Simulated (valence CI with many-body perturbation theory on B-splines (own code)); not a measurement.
# Rf91+: electric-dipole lines

Computed by configuration interaction combined with many-body perturbation theory (CI+MBPT): three valence electrons over a frozen Dirac-Fock core [Ne], radial functions for each j: 11 s, 11 p, 9 d, 7 f, 5 g, 2 h, 1 i, with the one-electron correlation potential Σ1 (screened to all orders), the two-electron term Σ2, the three-electron term Σ3, Breit, model QED; selected single and double excitations, second order for the rest (own B-spline code, finite nucleus).

The last digits are not significant, and no measured levels were compared; by estimate large intervals hold to a few tenths of a per cent, small ones and those within an open d or f shell to about a per cent.

Lines 101 to 150 of 278 in falling wavelength, among levels below 5561.9 eV, chosen from the strongest by gf and those to the six lowest levels. Wavelengths and rates use the calculated energies. Electric multipoles are in the length gauge, E1 and E2 with the static RPA response of the core. Weak lines are less certain than strong ones. Lines between different terms over intervals too small for the method are left out, as are lines whose strength nearly cancels. The highest levels of a list are the least certain.

Levels are named by their leading jj configuration (3d3/2^4 stands for four electrons in 3d with j = 3/2), which in mixed levels can hold well under half, so a name can repeat and another be missing. Letters in brackets count levels of one name in rising energy.

| λ vac (Å) | Upper | Lower | A (s⁻¹) | log gf | Branch % |
| --- | --- | --- | --- | --- | --- |
| 15.68 | (3s 3p1/2 3d5/2) J=3/2 | (3s 3p1/2 3p3/2) J=3/2 [a] | 1.48e+11 | -1.66 | 4.2 |
| 13.34 | (3p1/2^2 3d3/2) J=3/2 | (3s^2 3p3/2) J=3/2 | 2.17e+08 | -4.64 | 0.1 |
| 7.284 | (3s^2 3p3/2) J=3/2 | (3s 3p1/2^2) J=1/2 | 3.11e+10 | -3.00 | 45.0 |
| 5.511 | (3s 3p1/2 3p3/2) J=3/2 [a] | (3s^2 3p1/2) J=1/2 | 4.87e+11 | -2.05 | 92.6 |
| 5.508 | (3p1/2 3p3/2 3d3/2) J=3/2 [a] | (3s 3p1/2 3d3/2) J=1/2 | 3.36e+12 | -1.21 | 6.8 |
| 5.507 | (3s 3p3/2 3d3/2) J=5/2 [b] | (3s^2 3d3/2) J=3/2 | 5.07e+12 | -0.86 | 5.3 |
| 5.491 | (3s 3p3/2 3d5/2) J=5/2 [a] | (3s^2 3d5/2) J=5/2 | 1.01e+13 | -0.56 | 81.0 |
| 5.491 | (3p1/2 3p3/2 3d5/2) J=7/2 [a] | (3s 3p1/2 3d5/2) J=5/2 [b] | 3.05e+12 | -0.96 | 7.3 |
| 5.471 | (3p1/2 3p3/2^2) J=3/2 | (3s 3p1/2 3p3/2) J=1/2 | 2.43e+13 | -0.36 | 46.7 |
| 5.470 | (3s 3p3/2^2) J=5/2 | (3s^2 3p3/2) J=3/2 | 1.97e+13 | -0.28 | 99.3 |
| 5.464 | (3s 3p3/2 3d5/2) J=7/2 [a] | (3s^2 3d5/2) J=5/2 | 1.38e+12 | -1.31 | 34.7 |
| 5.459 | (3p1/2 3p3/2 3d5/2) J=3/2 [a] | (3s 3p1/2 3d5/2) J=3/2 | 2.07e+13 | -0.43 | 60.4 |
| 5.458 | (3s 3p1/2 3d3/2) J=3/2 [a] | (3s 3p1/2^2) J=1/2 | 8.18e+10 | -2.84 | 69.7 |
| 5.453 | (3p1/2 3p3/2 3d3/2) J=5/2 [b] | (3s 3p1/2 3d3/2) J=3/2 [b] | 2.71e+13 | -0.14 | 34.8 |
| 5.451 | (3s 3p3/2 3d3/2) J=5/2 [a] | (3s 3p1/2 3p3/2) J=3/2 [b] | 1.11e+13 | -0.53 | 50.3 |
| 5.451 | (3p1/2 3p3/2 3d5/2) J=7/2 [a] | (3s 3p1/2 3d5/2) J=7/2 | 4.73e+12 | -0.77 | 11.2 |
| 5.450 | (3p1/2 3p3/2 3d5/2) J=3/2 [a] | (3s 3p1/2 3d5/2) J=5/2 [b] | 2.45e+12 | -1.36 | 7.1 |
| 5.443 | (3p1/2 3p3/2 3d5/2) J=5/2 [a] | (3s 3p1/2 3d5/2) J=5/2 [b] | 1.31e+13 | -0.46 | 62.6 |
| 5.443 | (3s 3p3/2 3d5/2) J=3/2 [a] | (3s^2 3d5/2) J=5/2 | 6.65e+12 | -0.93 | 70.4 |
| 5.439 | (3p1/2 3p3/2 3d5/2) J=9/2 | (3s 3p1/2 3d5/2) J=7/2 | 1.54e+13 | -0.16 | 97.7 |
| 5.435 | (3p1/2 3d3/2^2) J=5/2 | (3p1/2^2 3d3/2) J=3/2 | 1.40e+13 | -0.43 | 98.3 |
| 5.433 | (3p1/2 3p3/2 3d3/2) J=5/2 [a] | (3s 3p1/2 3d3/2) J=5/2 | 7.26e+12 | -0.71 | 26.4 |
| 5.426 | (3s 3p3/2 3d3/2) J=3/2 [a] | (3s 3p1/2 3p3/2) J=1/2 | 4.11e+12 | -1.14 | 4.0 |
| 5.410 | (3p1/2 3p3/2^2) J=3/2 | (3s 3p1/2 3p3/2) J=3/2 [b] | 5.44e+12 | -1.02 | 10.4 |
| 5.407 | (3s 3p3/2 3d3/2) J=3/2 [b] | (3s^2 3d3/2) J=3/2 | 2.14e+13 | -0.42 | 15.5 |
| 5.405 | (3p1/2 3p3/2 3d5/2) J=5/2 [a] | (3s 3p1/2 3d5/2) J=7/2 | 3.68e+12 | -1.01 | 17.5 |
| 5.400 | (3s 3p3/2 3d3/2) J=5/2 [a] | (3s 3p1/2 3p3/2) J=5/2 | 1.46e+12 | -1.42 | 6.6 |
| 5.400 | (3p1/2 3p3/2 3d5/2) J=5/2 [b] | (3s 3p1/2 3d5/2) J=3/2 | 1.13e+13 | -0.53 | 24.5 |
| 5.397 | (3p1/2 3p3/2 3d3/2) J=3/2 [a] | (3s 3p1/2 3d3/2) J=5/2 | 1.45e+13 | -0.60 | 29.4 |
| 5.392 | (3p1/2 3p3/2 3d3/2) J=1/2 [a] | (3p1/2^2 3p3/2) J=3/2 | 5.60e+12 | -1.31 | 9.1 |
| 5.392 | (3p1/2 3p3/2 3d5/2) J=7/2 [a] | (3s 3p1/2 3d5/2) J=5/2 [a] | 3.39e+13 | 0.07 | 80.7 |
| 5.390 | (3p1/2 3p3/2 3d5/2) J=5/2 [b] | (3s 3p1/2 3d5/2) J=5/2 [b] | 6.65e+12 | -0.76 | 14.4 |
| 5.389 | (3s 3p1/2 3p3/2) J=3/2 [b] | (3s^2 3p1/2) J=1/2 | 8.54e+12 | -0.83 | 99.2 |
| 5.386 | (3s 3p3/2 3d5/2) J=7/2 [b] | (3s^2 3d5/2) J=5/2 | 7.45e+13 | 0.41 | 98.1 |
| 5.382 | (3p1/2 3p3/2 3d3/2) J=1/2 [b] | (3s 3p1/2 3d3/2) J=1/2 | 1.02e+13 | -1.05 | 17.6 |
| 5.375 | (3s 3p3/2 3d3/2) J=1/2 [a] | (3s 3p1/2 3p3/2) J=3/2 [b] | 4.03e+11 | -2.46 | 0.8 |
| 5.374 | (3p1/2^2 3p3/2) J=3/2 | (3s 3p1/2^2) J=1/2 | 4.74e+12 | -1.09 | 94.9 |
| 5.373 | (3s 3d3/2 3d5/2) J=5/2 [a] | (3s 3p1/2 3d5/2) J=3/2 | 1.83e+12 | -1.32 | 3.2 |
| 5.372 | (3p1/2 3p3/2 3d5/2) J=1/2 | (3s 3p1/2 3d5/2) J=3/2 | 7.68e+12 | -1.18 | 71.9 |
| 5.369 | (3s 3p3/2 3d3/2) J=5/2 [c] | (3s^2 3d3/2) J=3/2 | 1.37e+14 | 0.55 | 81.5 |
| 5.366 | (3p1/2 3p3/2 3d3/2) J=7/2 | (3s 3p1/2 3d3/2) J=5/2 | 5.54e+13 | 0.28 | 99.3 |
| 5.366 | (3s 3p3/2 3d3/2) J=3/2 [a] | (3s 3p1/2 3p3/2) J=3/2 [b] | 6.76e+12 | -0.93 | 6.6 |
| 5.359 | (3p1/2 3p3/2^2) J=3/2 | (3s 3p1/2 3p3/2) J=5/2 | 1.43e+13 | -0.61 | 27.5 |
| 5.359 | (3p1/2 3p3/2 3d3/2) J=5/2 [a] | (3s 3p1/2 3d3/2) J=3/2 [a] | 1.98e+13 | -0.29 | 71.9 |
| 5.353 | (3p1/2 3p3/2 3d5/2) J=3/2 [a] | (3s 3p1/2 3d5/2) J=5/2 [a] | 9.36e+12 | -0.79 | 27.3 |
| 5.352 | (3p1/2 3p3/2 3d5/2) J=5/2 [b] | (3s 3p1/2 3d5/2) J=7/2 | 1.17e+13 | -0.52 | 25.3 |
| 5.348 | (3s 3d3/2 3d5/2) J=3/2 [a] | (3s 3p1/2 3d5/2) J=3/2 | 3.10e+12 | -1.27 | 7.3 |
| 5.341 | (3p1/2 3p3/2^2) J=1/2 | (3s 3p1/2 3p3/2) J=3/2 [b] | 6.15e+13 | -0.28 | 95.7 |
| 5.341 | (3p1/2 3p3/2 3d5/2) J=3/2 [b] | (3s 3p1/2 3d5/2) J=5/2 [b] | 2.03e+13 | -0.46 | 41.5 |
| 5.339 | (3s 3d3/2 3d5/2) J=3/2 [a] | (3s 3p1/2 3d5/2) J=5/2 [b] | 5.80e+12 | -1.00 | 13.6 |

(1) How does gf follow from A for the line at 5.405 Å?

## Answers

(1) gf = 1.4992 × (2J+1)_upper × A / σ², with σ = 18501446 cm⁻¹ and 2J+1 = 6: gf = 0.0968.

Cost: the calculation behind this took 98 s of wall time on one thread of Arm Neoverse V1. The host was shared with other jobs, which can slow a run.
